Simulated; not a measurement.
The uranium ion U13+, configuration [Xe] 4f14 5d10 6s1 (the NIST ground configuration). Method: scalar-relativistic Kohn-Sham, SCAN, spin-polarised, spherical densities, finite nucleus; open shells are filled with parallel spins first (spin-orbit coupling, left out, can overturn this in heavy ions); meta-GGA in the generalised Kohn-Sham scheme; Fermi nuclear charge, rms radius 5.8571 fm; computed with a radial shooting solver on a logarithmic mesh with Libxc functionals.

Unscreened Slater integrals over Kohn-Sham orbitals (hartree). They are taken over the spin-up orbitals.

F0(6s,6s): 0.69456
F0(6s,5d): 0.80001
G2(6s,5d): 0.14253
F0(6s,5p): 0.82290
G1(6s,5p): 0.081838
F0(6s,5s): 0.83921
G0(6s,5s): 0.051113
F0(5d,5d): 1.0592
F2(5d,5d): 0.56554
F4(5d,5d): 0.38752
F0(5d,5p): 1.1258
F2(5d,5p): 0.59401
G1(5d,5p): 0.74236
G3(5d,5p): 0.47044
F0(5d,5s): 1.1719
G2(5d,5s): 0.52566
F0(5p,5p): 1.2113
F2(5p,5p): 0.65618
F0(5p,5s): 1.2732
G1(5p,5s): 0.84789
F0(5s,5s): 1.3506

Cost: the run behind this needed 0.34 s (wall time) on one thread (processor not recorded).
